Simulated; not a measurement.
The gradient vanishes at this geometry of [Hf(OH)3]+ (point group C3v).

```xyz
7

Hf     0.2342     0.4888     0.3276
O      1.6823    -0.2162    -0.6477
H      2.2823    -0.7099    -1.2137
O     -0.4382    -0.7136     1.6110
H     -0.8319    -1.4398     2.1027
O     -1.1104     1.2084    -0.7766
H     -1.8182     1.3822    -1.4035
```
Charge +1, spin multiplicity 1.

Q: Minimum or saddle, according to B3LYP (VWN5)/def2-TZVP with def2 ECPs, restricted?

A: Minimum. Harmonic wavenumbers (cm⁻¹): 113, 186, 186, 260, 368, 368, 502, 502, 538, 750, 750, 783, 3863, 3863, 3874. Spin–orbit coupling is left out, which matters for heavy atoms.
